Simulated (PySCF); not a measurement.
Choosing a molecule for a target property.

All species are isolated and taken at one optimised geometry (atoms past krypton carry core potentials, spin–orbit coupling is left out). Electronic properties by PySCF.

Question: Wanted: lowest singlet excitation above 4.3 eV (TDDFT B3LYP/def2-SVPD) and static isotropic polarisability above 120 au (B3LYP/def2-SVPD), at PBE0-D3(BJ)/def2-SVP geometries. Which candidate meets both?
A. `CC#[N]->[Cu][OH]`
B. `[pH]1[pH][pH][pH][pH]1`
C. `C[Si]([SbH2])(C)C`
D. `[H][Ru+]1234(<-[C-]#[O+])(<-[C-]#[O+])<-[cH]5[cH]->1[cH]->2[c-]->3(C)[cH]->45`

Answer: B. Computed values:
```csv
species,lowest singlet excitation,static isotropic polarisability
CC#[N]->[Cu][OH],3.66 eV,65.5 au
[H][Ru+]1234(<-[C-]#[O+])(<-[C-]#[O+])<-[cH]5[cH]->1[cH]->2[c-]->3(C)[cH]->45,4.23 eV,128.1 au
[pH]1[pH][pH][pH][pH]1,4.42 eV,132.0 au
C[Si]([SbH2])(C)C,5.23 eV,114.4 au
```

Cost: 4 timed runs behind this (TDDFT B3LYP/def2-SVPD; inputs of 9 to 19 atoms) took 52 s to 6.1 min of wall time each, on one thread of various Arm Neoverse and Intel Xeon processors. The hosts were shared, so the times are rough.
